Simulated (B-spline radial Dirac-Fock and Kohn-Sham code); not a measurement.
**Scattering functions of Cu**

System: the Cu atom, 1s2 2s2 2p6 3s2 3p6 3d10 4p1 (an excited configuration).

Method: configuration-average Dirac-Fock orbitals. Computed with an atomic code on a B-spline grid. f₀ is the Fourier transform of the spherical electron density, S the Waller-Hartree incoherent function, and s = sin θ/λ. The electron scattering factor follows from the Mott-Bethe formula f_e = 0.023934 Å⁻¹·(Z − f₀)/s².

```csv
s (Å⁻¹),f₀,S,f_e (Å)
0,29.000,0.000,–
0.07,27.679,1.659,6.453
0.08,27.391,1.933,6.016
0.1,26.806,2.479,5.251
0.12,26.206,3.047,4.643
0.15,25.263,3.949,3.975
0.19,23.910,5.185,3.375
0.24,22.110,6.676,2.863
0.3,19.924,8.322,2.414
0.37,17.503,10.060,2.010
0.46,14.766,12.077,1.610
0.57,12.102,14.263,1.245
0.71,9.717,16.601,0.916
0.88,7.948,18.785,0.651
1.09,6.725,20.691,0.449
1.35,5.776,22.323,0.305
1.68,4.764,23.822,0.206
2.09,3.619,25.164,0.139
2.59,2.561,26.236,0.094
3.22,1.790,27.028,0.063
4,1.358,27.599,0.041
4.97,1.111,28.059,0.027
6.17,0.901,28.439,0.018
```

f₀ starts at the number of electrons, 29, and has fallen to half at s ≈ 0.47 Å⁻¹. The sum of ⟨r²⟩ over the electrons is 50.02 bohr². It fixes the forward electron scattering factor, f_e(0) = (a₀/3)Σ⟨r²⟩ = 8.824 Å.
